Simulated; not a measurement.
Consider the formal exchange of groups at the Al–P bond: `[F][AlH][PH2]` + `N=CCl` → `N=[C](Cl)[AlH][F]` + PH₃.

Calculated with an electronic-structure code (gas phase, PBE0-D4/def2-TZVP geometries, no zero-point term in ΔE). CCSD(T)/CBS is the MP2 limit (def2-TZVPP, def2-QZVPP) plus CCSD(T) − MP2 in def2-TZVPP, frozen cores. This one scheme is used for every species. DFT in def2-TZVPP. B3LYP here is the variant with VWN-RPA as its local correlation; programs differ in this. One conformer a species, not always the lowest.

```json
{"level": "PBE0-D4", "ΔE (kcal/mol)": "9.0", "difference from CCSD(T)/CBS": "1.7"}
{"level": "BHLYP-D4", "ΔE (kcal/mol)": "6.9", "difference from CCSD(T)/CBS": "-0.4"}
{"level": "CAM-B3LYP-D4", "ΔE (kcal/mol)": "6.4", "difference from CCSD(T)/CBS": "-0.9"}
{"level": "B2PLYP", "ΔE (kcal/mol)": "6.6", "difference from CCSD(T)/CBS": "-0.7"}
{"level": "PBE-QIDH", "ΔE (kcal/mol)": "8.8", "difference from CCSD(T)/CBS": "1.5"}
{"level": "PBE", "ΔE (kcal/mol)": "8.4", "difference from CCSD(T)/CBS": "1.1"}
{"level": "PBE0", "ΔE (kcal/mol)": "9.3", "difference from CCSD(T)/CBS": "2.0"}
{"level": "B3LYP", "ΔE (kcal/mol)": "6.7", "difference from CCSD(T)/CBS": "-0.6"}
{"level": "r2SCAN0", "ΔE (kcal/mol)": "8.6", "difference from CCSD(T)/CBS": "1.3"}
{"level": "CCSD/CBS(def2)", "ΔE (kcal/mol)": "7.7", "difference from CCSD(T)/CBS": "0.4"}
{"level": "CCSD(T)/CBS", "ΔE (kcal/mol)": "7.3", "difference from CCSD(T)/CBS": "0"}
```

Largest T1 diagnostic among the species: 0.014.

At CCSD(T), def2-SVP lies −2.4 kcal/mol from the extrapolated value and def2-TZVPP −0.6 kcal/mol. From BLYP to BHLYP (50 % exact exchange), in def2-TZVPP and without D4, ΔE moves by +1.7 kcal/mol. Leaving LDA and LC-ωPBE aside and taking each functional with its dispersion term where it has one, the values, not all of them listed here, spread over 4.1 kcal/mol, from BLYP-D4 to PBE0-D4.

CCSD(T)/CBS has its own doubt, a few kJ/mol and more with outer-core shells, so smaller differences from it don't rank the levels.

Wall times of runs on species here (4 to 7 atoms): CCSD(T)/def2-SVP single point (4 runs), 0.2 to 2.7 s each; PBE0-D4/def2-TZVPP single point (4 runs), 0.65 to 2.5 s each; LC-wPBE/def2-TZVPP single point (3 runs), 1.2 to 2.2 s each; CCSD(T)/def2-TZVPP single point (4 runs), 1 to 56 s each; PBE0-D4/def2-TZVP relaxation (4 runs), 2.5 to 25 s each; PBE0-D4/def2-TZVP vibrational analysis (4 runs), 8.5 to 94 s each. They ran on 2 threads of various Arm Neoverse and Intel Xeon processors (where recorded). Some hosts were shared with other jobs. The program was a development build.
